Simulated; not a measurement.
All-electron atom: Sm4+ in [Xe] 4f4. All-electron calculation, scalar-relativistic Kohn-Sham, BLYP, spin-polarised, spherical densities, finite nucleus; open shells are filled with parallel spins first (spin-orbit coupling, left out, can overturn this in heavy ions); Fermi nuclear charge, rms radius 5.0819 fm. Program: a radial shooting solver on a logarithmic mesh with Libxc functionals.

Unscreened Slater integrals over Kohn-Sham orbitals (hartree). They are taken over the spin-up orbitals.

F0(4f,4f): 1.0964
F2(4f,4f): 0.52579
F4(4f,4f): 0.33077
F6(4f,4f): 0.23821
F0(4f,5p): 0.70842
F2(4f,5p): 0.25107
G2(4f,5p): 0.12555
G4(4f,5p): 0.099139
F0(4f,5s): 0.78120
G3(4f,5s): 0.14582
F0(4f,4d): 1.2077
F2(4f,4d): 0.58319
F4(4f,4d): 0.37321
G1(4f,4d): 0.68738
G3(4f,4d): 0.43257
G5(4f,4d): 0.30613
F0(5p,5p): 0.59269
F2(5p,5p): 0.32142
F0(5p,5s): 0.62765
G1(5p,5s): 0.42359
F0(5p,4d): 0.73689
F2(5p,4d): 0.21559
G1(5p,4d): 0.060830
G3(5p,4d): 0.059741
F0(5s,5s): 0.67188
F0(5s,4d): 0.81915
G2(5s,4d): 0.089361
F0(4d,4d): 1.3581
F2(4d,4d): 0.69145
F4(4d,4d): 0.46302

Derived for the open shells (J is the average intra-shell exchange parameter used in DFT+U). 4f: F4/F2 = 0.629, F6/F2 = 0.453, J = (286 F2 + 195 F4 + 250 F6)/6435 = 0.04265 hartree.

The calculation behind this took 0.31 s (wall time) on one thread of Arm Neoverse N1. The host was shared with other jobs, which can slow a run.
